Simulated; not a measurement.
The numbers below are computed, except where a source is named.
Q: Th55+, configuration [Ar] 3d10 4s2 4p5 (the NIST ground configuration). Level of theory: scalar-relativistic Kohn-Sham, PBE, spin-unpolarised, spherical densities, point nucleus (a radial shooting solver on a logarithmic mesh with Libxc functionals). Some entries of the table are withheld. Estimate them.

orbital  occ.  eigenvalue (Ry)  <1/r> (bohr^-1)  r(max) (bohr)
1s          2        -8315.378            118.3            (1)
2s          2              (2)            27.89        0.04988
2p          6        -1479.304              (3)            (4)
3s          2        -590.8361            10.45         0.1401
3p          6              (5)            9.224         0.1420
3d         10        -462.4163              (6)         0.1155
4s          2        -282.3923            5.073         0.2965
4p          5        -256.6870            4.605         0.3098

A: 
(1) 1s r(max) (bohr): 0.008437
(2) 2s eigenvalue (Ry): -1724.507
(3) 2p <1/r> (bohr^-1): 23.51
(4) 2p r(max) (bohr): 0.04240
(5) 3p eigenvalue (Ry): -521.7780
(6) 3d <1/r> (bohr^-1): 8.579

Timing: the calculation behind this took 0.1 s (wall time) on one thread (processor not recorded).
